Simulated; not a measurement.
`B[B]([SiH3])[SnH3]` + `B[SiH2]Cl` → `B[SiH](Cl)[SnH3]` + `BB[SiH3]` at 600 K and 1 bar (formal exchange of groups at the Sn–B bond).

Program: an electronic-structure code. Geometries: PBE0-D4/def2-TZVP. ΔE: electronic, gas phase. CCSD(T)/CBS is the MP2 limit (def2-TZVPP, def2-QZVPP) plus CCSD(T) − MP2 in def2-TZVPP, frozen cores. def2 core potentials past Kr. For Sn outer-core shells are correlated without core-valence functions, which leaves a few kJ/mol of doubt a bond.

```csv
species,CCSD(T)/CBS energy (Eh),H − E (kJ/mol),S (J/(mol·K))
`B[B]([SiH3])[SnH3]`,-557.42402,257.1,517.5
`B[SiH2]Cl`,-776.05948,145.4,371.0
`B[SiH](Cl)[SnH3]`,-991.28328,204.4,492.3
`BB[SiH3]`,-342.20223,199.8,395.6
```

H − E and S are ideal-gas, rigid-rotor, harmonic terms from PBE0-D4/def2-TZVP, for one conformer and one mirror image of each species. 1 Eh = 2625.50 kJ/mol, R = 8.31446 J/(mol·K).

Problem. By hand: ΔE, ΔH, ΔS and ΔG.

Solution. ΔE = (-991.28328) + (-342.20223) − (-557.42402) − (-776.05948) = -0.00201 Eh = -5.3 kJ/mol. Δ(H − E) = 204.4 + 199.8 − 257.1 − 145.4 = 1.7, so ΔH = -3.6 kJ/mol. ΔS = 492.3 + 395.6 − 517.5 − 371.0 = -0.6 J/(mol·K). ΔG = -3.6 − 600 × (-0.6)/1000 = -3.2 kJ/mol.

Problem. By hand: the equilibrium constant, and the temperature at which ΔG would vanish if ΔH and ΔS stayed fixed.

Solution. log₁₀ K = −ΔG/(RT ln 10) = 0.3. ΔG = 0 at ΔH/ΔS = 6000 K, far beyond where these terms or the molecules hold.

The number of gas molecules stays the same, so ΔS is small and ΔH decides. The sign of ΔG lies within the doubt. A doubt of 5 kJ/mol in ΔE shifts log₁₀ K by 0.4 here. Other conformers and mirror images would add mixing entropy, several J/(mol·K) or more a flexible species. Modes under 60 cm⁻¹, often nearly free rotors, make the harmonic entropy too high. These are equilibria of isolated gas molecules and say nothing of rates. Largest T1 diagnostic: 0.016 (customary marks: 0.02 for closed shells, 0.045 for open ones).

Wall-clock times of runs on species here (7 to 12 atoms): PBE0-D4/def2-TZVPP single point (4 runs), 1.6 to 4.5 s each; MP2/def2-QZVPP single point (4 runs), 7.5 to 40 s each; PBE0-D4/def2-TZVP relaxation (4 runs), 8 s to 3 min each; CCSD(T)/def2-TZVPP single point (4 runs), 15 s to 2.7 min each; PBE0-D4/def2-TZVP vibrational analysis (4 runs), 45 s to 4 min each. They ran on 2 to 4 threads of Arm Neoverse V2 or Intel Xeon Platinum 8581C (where recorded). Some hosts were shared with other jobs. The program was a development build.
